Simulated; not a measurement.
Reaction (redistribution): `[BH2][InH][F]` + `C[SiH](S)[SeH]` → `B[SiH](C)S` + `[F][InH][SeH]`

Program: an electronic-structure code. Geometries: PBE0-D4/def2-TZVP. ΔE: electronic, gas phase. CBS: MP2 limit from def2 TZ/QZ plus the TZ coupled-cluster correction, frozen cores. DFT in def2-TZVPP. B3LYP here is the variant with VWN-RPA as its local correlation; programs differ in this. def2 core potentials past Kr. For In, Se outer-core shells are correlated without core-valence functions, which leaves a few kJ/mol of doubt a bond. Scalar relativity is left out up to krypton. One conformer a species, not always the lowest.

`[BH2][InH][F]`:

Z-matrix (Å, degrees):
```
B
In 1 2.239
H 1 1.194 2 121.0
H 1 1.194 2 121.0 3 178.7
F 2 1.974 1 108.0 3 -89.4
H 2 1.711 1 143.9 3 90.7
```

`C[SiH](S)[SeH]`:

Z-matrix (Å, degrees):
```
C
Si 1 1.862
H 1 1.092 2 109.9
H 1 1.092 2 110.7 3 -120.1
H 1 1.094 2 110.5 3 119.7
S 2 2.140 1 110.8 3 178.9
Se 2 2.275 1 113.5 3 58.9
H 2 1.486 1 110.6 3 -56.7
H 6 1.346 2 94.5 1 42.2
H 7 1.470 2 92.8 1 60.1
```

`B[SiH](C)S`:

Cartesian coordinates in Å:
```
B 0.560 -0.244 1.909
Si 0.023 -0.495 -0.010
C -0.879 0.971 -0.750
S 1.802 -0.958 -1.123
H 1.612 -0.614 2.340
H -0.205 0.262 2.679
H -0.902 -1.673 -0.025
H -0.246 1.860 -0.747
H -1.172 0.765 -1.782
H -1.783 1.185 -0.174
H 1.191 -1.060 -2.316
```

`[F][InH][SeH]`:

Cartesian coordinates in Å:
```
F 1.059 0.485 -1.505
In -0.191 -0.579 -0.445
Se -0.490 0.507 1.764
H -0.822 -1.979 -1.170
H 0.444 1.566 1.357
```

Problem. Is it downhill or uphill in electronic energy at CCSD(T)/CBS, and by how much? (Best estimate.)

Solution. The program gave: Downhill: ΔE = -0.30 eV.

Problem. What do these levels give: PBE0-D4, B3LYP-D4, B2PLYP, PBE, r2SCAN, PBE0, HF/def2-TZVPP, MP2/def2-TZVPP, CCSD(T)/def2-TZVPP, SCS-MP2/def2-QZVPP, MP2/CBS(def2), CCSD/CBS(def2)? (An estimate is asked.)

Solution. The calculation gave: PBE0-D4 -0.32, B3LYP-D4 -0.31, B2PLYP -0.33, PBE -0.34, r2SCAN -0.34, PBE0 -0.34, HF/def2-TZVPP -0.43, MP2/def2-TZVPP -0.24, CCSD(T)/def2-TZVPP -0.30, SCS-MP2/def2-QZVPP -0.27, MP2/CBS(def2) -0.24, CCSD/CBS(def2) -0.30 eV.

Largest T1 diagnostic among the species: 0.015.

In def2-TZVPP, CCSD(T) changes the Hartree–Fock value by +0.13 eV (the triples alone add +0.00 eV) and MP2 changes it by +0.19 eV. The D4 term adds +0.04 eV with B3LYP and +0.02 eV with PBE0; it sums over pairs of atoms, weighted by their polarisabilities, and B3LYP, whose exchange is more repulsive, gets the larger term.

Wall times of runs on species here (5 to 11 atoms): PBE0-D4/def2-TZVPP single point (4 runs), 2.6 to 8.5 s each on 2 to 4 threads; B3LYP-D4/def2-TZVPP single point (4 runs), 3.2 to 13 s each on 2 to 4 threads; CCSD(T)/def2-QZVPP single point, 13 s on one NVIDIA H100 GPU, with 2 threads; PBE0-D4/def2-TZVP relaxation (4 runs), 17 s to 1.8 min each on 2 to 4 threads; CCSD(T)/def2-TZVPP single point (4 runs), 9 s to 13 min each on 2 to 4 threads, plus one NVIDIA H100 GPU for one of the runs; PBE0-D4/def2-TZVP vibrational analysis (3 runs), 81 s to 5.8 min each on 2 threads. They ran on various AMD EPYC, Arm Neoverse and Intel Xeon processors. The hosts and some GPUs were shared with other jobs. The program was a development build.
